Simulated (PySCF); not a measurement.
Cl3Sc, charge +1, quartet, geometry from GFN2-xTB of the neutral triplet (such geometries of metal compounds can be far from the true shape). The quartet is an excited spin state: neutral ScCl3 is a closed-shell d0 singlet, so its cation is expected to be a doublet.

Input for PySCF:
```python
from pyscf import gto, scf, dft

mol = gto.Mole()
mol.atom = '''
    Sc   -0.305521   -0.023381    0.213407
    Cl    1.773216   -0.126430   -0.815400
    Cl   -0.592849   -1.150558    2.198355
    Cl   -0.802959    1.305872   -1.646575
'''
mol.basis = '6-31g**'
mol.charge = 1
mol.spin = 3
mol.verbose = 4
mol.build()

mf = dft.UKS(mol)
mf.xc = 'b3lyp'
mf.kernel()
mf.analyze()
```

Problem. What number of basis functions does B3LYP/6-31G** run with PySCF give?

Solution. 88

Problem. Give the <S^2> at the level B3LYP/6-31G**.

Solution. 3.759

Problem. What is the computed energy of the highest occupied alpha orbital (B3LYP/6-31G**)?

Solution. -10.16 eV

These values belong to the excited quartet, not to the ground state of the cation: an empty beta orbital lies below the highest occupied alpha orbital.
